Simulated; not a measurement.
Molecule: SrF (charge +1, singlet). 
Structure (B3LYP-D3(BJ)/def2-TZVP minimum search):
```xyz
2

Sr     0.0000     0.0000    -0.3866
F      0.0000     0.0000     1.6323
```
Charge +1, spin multiplicity 1.

Quantity: vertical electron affinity (to the doublet state of charge +0; a negative value means that the extra electron is unbound and the number depends on the basis; each state is the SCF solution reached for its spin), in eV. Conventions: valence correlation only, UHF/UKS for unpaired electrons, spin-orbit terms neglected. The frozen core is the preceding noble-gas configuration, with the filled d and f shells of earlier blocks. The outer core of K, Ca and their heavier congeners is not correlated, a term that matters for these elements. Elements after Kr use the def2 effective core potentials (scalar-relativistic). Anions need diffuse functions: plain sets have none, and the def2-D sets add few, on some elements no p functions. CBS(X,Y): correlation extrapolated as X^-3; Hartree-Fock from the larger set. [CCSD(T)-MP2]/basis is that difference in the basis named.

```json
[
 {"level": "HF/def2-QZVPPD", "program": "unnamed code", "vertical electron affinity (eV)": "5.02"},
 {"level": "SVWN5/def2-TZVPD", "program": "unnamed code", "vertical electron affinity (eV)": "5.59"},
 {"level": "PBE/def2-TZVPD", "program": "unnamed code", "vertical electron affinity (eV)": "5.44"},
 {"level": "r2SCAN/def2-TZVPD", "program": "unnamed code", "vertical electron affinity (eV)": "5.29"},
 {"level": "PBE0/def2-TZVPD", "program": "unnamed code", "vertical electron affinity (eV)": "5.40"},
 {"level": "CAM-B3LYP/def2-TZVPD", "program": "unnamed code", "vertical electron affinity (eV)": "5.49"},
 {"level": "wB97X-V/def2-TZVPD", "program": "unnamed code", "vertical electron affinity (eV)": "5.23"},
 {"level": "wB97X/def2-TZVPD", "program": "unnamed code", "vertical electron affinity (eV)": "5.08"},
 {"level": "B2PLYP/def2-TZVPD", "program": "unnamed code", "vertical electron affinity (eV)": "5.29"},
 {"level": "MP2/def2-QZVPPD", "program": "unnamed code", "vertical electron affinity (eV)": "5.01"},
 {"level": "RI-MP2/def2-TZVPPD", "program": "unnamed code", "vertical electron affinity (eV)": "5.01"},
 {"level": "RI-MP2/def2-QZVPPD", "program": "unnamed code", "vertical electron affinity (eV)": "5.01"},
 {"level": "SCS-MP2/def2-TZVPPD", "program": "unnamed code", "vertical electron affinity (eV)": "5.01"},
 {"level": "SCS-MP2/def2-QZVPPD", "program": "unnamed code", "vertical electron affinity (eV)": "5.01"},
 {"level": "CCSD/def2-QZVPPD", "program": "unnamed code", "vertical electron affinity (eV)": "5.04"},
 {"level": "CCSD/CBS(def2-TZVPPD,def2-QZVPPD)", "program": "unnamed code", "vertical electron affinity (eV)": "5.05"},
 {"level": "CCSD(T)/def2-TZVPPD", "program": "unnamed code", "vertical electron affinity (eV)": "5.04"},
 {"level": "RI-MP2/CBS(def2-TZVPPD,def2-QZVPPD)+[CCSD(T)-MP2]/def2-SVPD", "program": "unnamed code", "vertical electron affinity (eV)": "5.04"},
 {"level": "RI-MP2/CBS(def2-TZVPPD,def2-QZVPPD)+[CCSD(T)-MP2]/def2-TZVPPD", "program": "unnamed code", "vertical electron affinity (eV)": "5.04"},
 {"level": "CCSD(T)/CBS(def2-TZVPPD,def2-QZVPPD)", "program": "unnamed code", "vertical electron affinity (eV)": "5.05"}
]
```
